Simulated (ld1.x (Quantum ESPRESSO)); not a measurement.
## Configuration tests for californium (Cf) (ultrasoft)

* Element: californium (Cf)
* Generator: ld1.x (Quantum ESPRESSO) 7.5
* Type: ultrasoft
* Functional: revPBE
* Relativity: fully relativistic
* Frozen core: [Xe] 4f14 5d10
* Valence charge: 20
* Reference configuration: 5f9 6s2 6p6 6d0 7s0 7p0 (charge +3)
* Partial waves: 6s (bound): rcut 1.80, rcutus 2.35 bohr; 7s (bound, empty): rcut 1.80, rcutus 2.35 bohr; 6p (bound): rcut 2.20, rcutus 2.60 bohr; 7p (bound, empty): rcut 2.20, rcutus 2.60 bohr; 6d (bound, empty): rcut 2.70, rcutus 2.95 bohr; 6d channel at -0.75 Ry: rcut 2.70, rcutus 2.95 bohr; 5f (bound): rcut 1.15, rcutus 1.46 bohr; 5f channel at -1.9 Ry: rcut 1.15, rcutus 1.46 bohr
* Local potential: all-electron potential smoothed inside 1.95 bohr (lloc = -1)
* Core correction: Bessel-smoothed model core inside 1.30 bohr
* Augmentation charge: built from norm-conserving waves at rcut, not smoothed further

Open shells are filled in proportion to 2j + 1 (rel_dist='average').

Energies are relative to the spin-unpolarised reference configuration 5f9 6s2 6p6 6d0 7s0 7p0; without spin polarisation the order of configurations can differ from experiment. Not all tests gave a result: 1 of 7 tests not solved or not reliable. Left out of the table: 5f10 6s2 6p6 6d0 7s0 7p1 (solver errors, printed error -2.4 eV).

Its overlap operator is not positive definite in a basis up to 400 Ry (lowest eigenvalue p3/2 -0.02, d3/2 -0.36, d5/2 -0.28), so the file is unfit for use: the generalised eigenproblem breaks down once the basis is large enough, and its test numbers describe a broken file.

| valence configuration | charge | ΔE all-electron (eV) | error AE − PS (meV) |
| --- | --- | --- | --- |
| 5f10 6s2 6p6 6d0 7s2 7p0 | 0 | -43.834 | -2230 |
| 5f10 6s2 6p6 6d0 7s1 7p0 | +1 | -37.323 | -1601 |
| 5f10 6s2 6p6 6d0 7s0 7p0 | +2 | -25.120 | -293 |
| 5f10 6s2 6p6 6d0.5 7s1.5 7p0 | 0 | -42.250 | -1773 |
| 5f8 6s2 6p6 6d0 7s0 7p0 | +4 | 40.365 | -453 |
| 5f10 6s2 6p6 6d1 7s1 7p0 | 0 | -40.667 | -1334 |

Levels in the configuration 5f8 6s2 6p6 6d0 7s0 7p0:

```tsv
level	all-electron (eV)	pseudo (eV)
5f j=5/2	-49.540	-50.522
5f j=7/2	-47.689	-48.646
6s j=1/2	-99.566	-100.333
6p j=1/2	-76.643	-77.305
6p j=3/2	-61.772	-62.203
```

These tests converged, but a pseudo level misses the all-electron one widely, so the file describes the atom poorly there or has found another state: 5f8 6s2 6p6 6d0 7s0 7p0: empty 7s by 3.4 eV.

A Bessel basis up to 400 Ry misses an occupied level by 1.41 Ry, so cutoffs and ghosts were not judged.

The run behind this took 5.5 s (wall time) on one thread (processor not recorded).
